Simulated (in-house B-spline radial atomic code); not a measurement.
Ionisation energies with and without relativity, with size and susceptibility from the Dirac run. Dirac energy differences include first-order Breit, QED and recoil terms. NIST's values go from ground level to ground level; the uncertainty of those that are theory runs from under 0.1 % in few-electron ions to several per cent in heavy many-electron ones. Computed with a B-spline radial code for spherical atoms: non-relativistic Hartree-Fock and Dirac-Hartree-Fock, averages of the configuration (point nuclei without relativity, finite nuclei with it).

For ions that NIST doesn't list, the configuration is carried over from the isoelectronic series.

```json
{"ion": "Zn2+", "configuration": "[Ar] 3d10", "configuration after": "[Ar] 3d9", "ionisation non-relativistic (eV)": "37.48", "ionisation Dirac Breit and QED (eV)": "37.15", "tabulated value (eV)": "39.7233", "tabulated kind": "measured", "radius at density 0.001 (bohr)": "2.785", "diamagnetic susceptibility (10⁻⁶ cm³/mol)": "-11.669"}
{"ion": "Cd2+", "configuration": "[Kr] 4d10", "configuration after": "[Kr] 4d9", "ionisation non-relativistic (eV)": "36.69", "ionisation Dirac Breit and QED (eV)": "36.10", "tabulated value (eV)": "37.468", "tabulated kind": "measured", "radius at density 0.001 (bohr)": "3.186", "diamagnetic susceptibility (10⁻⁶ cm³/mol)": "-23.077"}
{"ion": "Hg2+", "configuration": "[Xe] 4f14 5d10", "configuration after": "[Xe] 4f14 5d9", "ionisation non-relativistic (eV)": "35.02", "ionisation Dirac Breit and QED (eV)": "33.74", "tabulated value (eV)": "34.49", "tabulated kind": "measured", "radius at density 0.001 (bohr)": "3.408", "diamagnetic susceptibility (10⁻⁶ cm³/mol)": "-32.877"}
{"ion": "Cn2+", "configuration": "[Rn] 5f14 6d9 7s1", "configuration after": "[Rn] 5f14 6d7 7s2", "ionisation non-relativistic (eV)": "-", "ionisation Dirac Breit and QED (eV)": "-", "tabulated value (eV)": "-", "tabulated kind": "-", "radius at density 0.001 (bohr)": "3.771", "diamagnetic susceptibility (10⁻⁶ cm³/mol)": "-48.589"}
```

Run times: 15 timed runs behind this took 0.05 to 2.2 s of wall time each (median 1.3 s), on one thread (processor not recorded).
